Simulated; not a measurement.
Nudged elastic band run: CH₆AlBSe

Input file:

```yaml
crystal:
  periodic: [false, false, false]
  atoms:
    - { symbol: B, position_ang: [-0.825593, 1.410993, -1.213358] }
    - { symbol: Se, position_ang: [0.290698, 2.33769, -0.000326] }
    - { symbol: Al, position_ang: [0.855942, 0.009762, -0.136719] }
    - { symbol: C, position_ang: [0.134179, -1.192182, 1.22465] }
    - { symbol: H, position_ang: [-0.640941, 0.191418, -1.40778] }
    - { symbol: H, position_ang: [-1.734415, 1.862352, -1.852517] }
    - { symbol: H, position_ang: [2.006735, -0.360459, -1.153866] }
    - { symbol: H, position_ang: [-0.860103, -0.870834, 1.578361] }
    - { symbol: H, position_ang: [0.801714, -1.209347, 2.106896] }
    - { symbol: H, position_ang: [0.054984, -2.230592, 0.857458] }
basis:
  gaussian: { orbitals: def2-SVP }
hamiltonian:
  xc: b3lyp
  dispersion: d4
neb:
  order_check: false
  images: 5
  f_tol: 0.05
  max_iterations: 60
  initial_path: idpp
  final_atoms:
    - { symbol: B, position_ang: [-0.77932563, 1.53035966, -1.09429791] }
    - { symbol: Se, position_ang: [0.63358769, 2.27315539, -0.08043119] }
    - { symbol: Al, position_ang: [0.81987231, -0.1116544, -0.25910958] }
    - { symbol: C, position_ang: [0.13942688, -1.2062362, 1.20923166] }
    - { symbol: H, position_ang: [-0.81002764, 0.29761813, -1.28982226] }
    - { symbol: H, position_ang: [-1.69431045, 2.11761796, -1.59998025] }
    - { symbol: H, position_ang: [1.73004727, -0.64796887, -1.43341635] }
    - { symbol: H, position_ang: [-0.20026812, -2.19569181, 0.85834379] }
    - { symbol: H, position_ang: [-0.69518989, -0.72271792, 1.742338] }
    - { symbol: H, position_ang: [0.93938759, -1.38568093, 1.94994309] }
```

Run as:

```bash
$ dft run input.yaml --threads 2 --pin off --max-ram 3072MiB --backend cpu --events-out ev --progress --plain --runs-dir out
```

Output, in part (warnings, iteration lines, the closing report on the highest movable image, with atoms numbered from 0):

```
NEB end point (image 0): max|allowed force component| = 4.699e-2 eV/Å (the criterion of neb.relax_end_points is 1.000e-2)
NEB end point (image 6): max|allowed force component| = 7.779e-3 eV/Å (the criterion of neb.relax_end_points is 1.000e-2)
NEB iter   1: max|band force component| = 2.081e-1 eV/Å  barrier→ = 0.0268 eV  barrier← = 0.0273 eV  CI = image 3  Δτ_max = 0.0598 Å  (171 SCF iters)
NEB iter   2: max|band force component| = 6.927e-2 eV/Å  barrier→ = 0.0173 eV  barrier← = 0.0177 eV  CI = image 3  Δτ_max = 0.0298 Å  (146 SCF iters)
NEB iter   3: max|band force component| = 7.208e-2 eV/Å  barrier→ = 0.0164 eV  barrier← = 0.0169 eV  CI = image 3  Δτ_max = 0.0094 Å  (149 SCF iters)
NEB iter   4: max|band force component| = 1.332e-2 eV/Å  barrier→ = 0.0159 eV  barrier← = 0.0164 eV  CI = image 3  Δτ_max = 0.0000 Å  (252 SCF iters)
Total energy: -73749.66575729 eV, -2710.2502272615 hartree
Atom 0 at    -0.667890     1.684097    -0.927170 Å, force    -0.010788    -0.010764    -0.000146 eV/Å
Atom 1 at     0.869299     2.192511     0.050293 Å, force     0.005475     0.006781    -0.002604 eV/Å
Atom 2 at     0.794954    -0.175724    -0.317478 Å, force     0.002448     0.001803     0.002661 eV/Å
Atom 3 at     0.092307    -1.308551     1.115080 Å, force     0.013321    -0.003450    -0.005700 eV/Å
Atom 4 at    -0.836993     0.482882    -1.218438 Å, force     0.001388     0.011464    -0.000719 eV/Å
Atom 5 at    -1.544692     2.401937    -1.319366 Å, force     0.000076     0.000982     0.001626 eV/Å
Atom 6 at     1.548577    -0.700800    -1.601827 Å, force     0.004153    -0.003660    -0.001996 eV/Å
Atom 7 at    -0.998758    -1.444347     1.019341 Å, force    -0.010253    -0.004665    -0.001469 eV/Å
Atom 8 at     0.276995    -0.870829     2.109921 Å, force     0.000545    -0.000235     0.003012 eV/Å
Atom 9 at     0.549400    -2.312375     1.092442 Å, force    -0.006366     0.001745     0.005334 eV/Å
Dipole moment:    -0.097358    -0.148043     0.080689 e Å
```

The forces met the threshold. A vibrational analysis at the climbing image gives one clearly imaginary mode, 84i cm⁻¹: a first-order saddle point.

Final band (atoms are numbered from 1 in the order of the input):

```csv
image,path coordinate (Å),energy (kJ/mol),dihedral Se2–Al3–C4–H8 (°)
0,0.00,0.0,32
1,0.53,0.5,51
2,1.07,1.2,70
3,1.60,1.5,90
4,2.17,1.1,110
5,2.73,0.3,131
6,3.30,0.0,151
```

The run took 2.2 min on 2 threads of Arm Neoverse N1 (shared host), peak memory 0.26 GiB.
